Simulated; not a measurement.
`O[SiH2]/N=C/F` + `[SH][GeH3]` → `O[SiH2][S][GeH3]` + `N=CF`  (ligand exchange at the Si–N bond)

Program: an electronic-structure code. Geometries: PBE0-D4/def2-TZVP. ΔE: electronic, gas phase. CCSD(T)/CBS is the MP2 limit (def2-TZVPP, def2-QZVPP) plus CCSD(T) − MP2 in def2-TZVPP, frozen cores. This one scheme is used for every species. DFT in def2-TZVPP. B3LYP here is the variant with VWN-RPA as its local correlation; programs differ in this. For Ge outer-core shells are correlated without core-valence functions, which leaves a few kJ/mol of doubt a bond. Scalar relativity is left out up to krypton. Each species was taken in one conformer, which may not be the lowest.

CCSD(T)/CBS gives -2.6 kcal/mol.

(1) Another level gave -1.2 kcal/mol. Which?
A. HF/def2-TZVPP
B. B3LYP/def2-TZVPP
C. PBE/def2-TZVPP
D. SCS-MP2/def2-TZVPP

Largest T1 diagnostic among the species: 0.013.

Results:

(1) D. SCS-MP2/def2-TZVPP -1.2, B3LYP 0.1, PBE -2.8, HF/def2-TZVPP 1.4 kcal/mol.

The D4 term adds −1.5 kcal/mol with B3LYP and −0.8 kcal/mol with PBE0; it sums over pairs of atoms, weighted by their polarisabilities, and B3LYP, whose exchange is more repulsive, gets the larger term. In def2-TZVPP, CCSD(T) changes the Hartree–Fock value by −3.3 kcal/mol (the triples alone add −0.6 kcal/mol) and MP2 changes it by −3.5 kcal/mol.

CCSD(T)/CBS has its own doubt, a few kJ/mol and more with outer-core shells, so smaller differences from it don't rank the levels.

Wall-clock times of runs on species here (5 to 10 atoms): PBE0-D4/def2-TZVPP single point (4 runs), 0.75 to 3.7 s each on 2 to 4 threads; CCSD(T)/def2-QZVPP single point, 5.7 min on 2 threads. They ran on various AMD EPYC and Arm Neoverse processors (where recorded). Some hosts were shared, and the program was a development build.
